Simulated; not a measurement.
Au III, configuration [Kr] 4d10 4f14 5p6 5d9 6s2 (not the ground configuration).

All-electron calculation, Dirac Kohn-Sham, LDA (Slater exchange, Perdew-Wang correlation), spin-unpolarised, spherical densities, finite nucleus; open shells are shared between the two j in proportion to 2j + 1; Fermi nuclear charge, rms radius 5.4371 fm. Program: a radial shooting solver on a logarithmic mesh with Libxc functionals.

Energy parts (eV):
| part | energy |
|---|---|
| total | -517666.53 |
| kinetic | 594058.87 |
| electron-nucleus | -1300968.83 |
| Hartree | 198853.85 |
| exchange-correlation | -9610.41 |

Orbitals (lengths in bohr, moments of r in powers of bohr; r(max) is where P^2 peaks):
orbital  occ.  eigenvalue (eV)   r(max)      <r>   <1/r>      <r^2>
1s1/2       2        -80585.81  0.01043  0.01688   95.61  0.0003939
2s1/2       2        -14241.71  0.06043  0.07051   23.50   0.005946
2p1/2       2        -13667.67  0.04447  0.05800   23.48   0.004204
2p3/2       4        -11834.02  0.05185  0.06655   19.13   0.005392
3s1/2       2        -3390.151   0.1701   0.1835   8.626    0.03863
3p1/2       2        -3130.269   0.1586   0.1737   8.546    0.03520
3p3/2       4        -2725.730   0.1737   0.1894   7.412    0.04162
3d3/2       4        -2290.761   0.1351   0.1649   7.313    0.03191
3d5/2       6        -2203.729   0.1393   0.1696   7.054    0.03366
4s1/2       2        -765.1206   0.3834   0.4072   3.654     0.1873
4p1/2       2        -654.0810   0.3814   0.4094   3.546     0.1909
4p3/2       4        -556.7753   0.4124   0.4436   3.151     0.2237
4d3/2       4        -374.1989   0.4051   0.4517   2.950     0.2359
4d5/2       6        -356.0531   0.4147   0.4628   2.859     0.2475
4f5/2       6        -121.4233   0.3723   0.4918   2.491     0.2920
4f7/2       8        -117.5759   0.3769   0.4985   2.456     0.3000
5s1/2       0        -142.9683   0.8425   0.9131   1.507     0.9344
5p1/2       2        -105.9466   0.8866   0.9792   1.388      1.081
5p3/2       4         -88.1429   0.9628    1.069   1.246      1.289
5d3/2     3.6         -36.9026    1.133    1.358  0.9669      2.132
5d5/2     5.4         -34.8123    1.165    1.401  0.9339      2.273
6s1/2       2         -26.4268    2.031    2.280  0.5630      5.823
6p1/2       0         -18.4799    2.349    2.678  0.4739      8.062
6p3/2       0         -16.4564    2.575    2.919  0.4312      9.559

The highest occupied level is 6s1/2 at -26.427 eV. The configuration is held as typed, so some empty levels lie below it. The electron density at the nucleus is 2.132e+06 e/bohr^3.

Timing: the calculation behind this took 0.18 s (wall time) on one thread (processor not recorded).
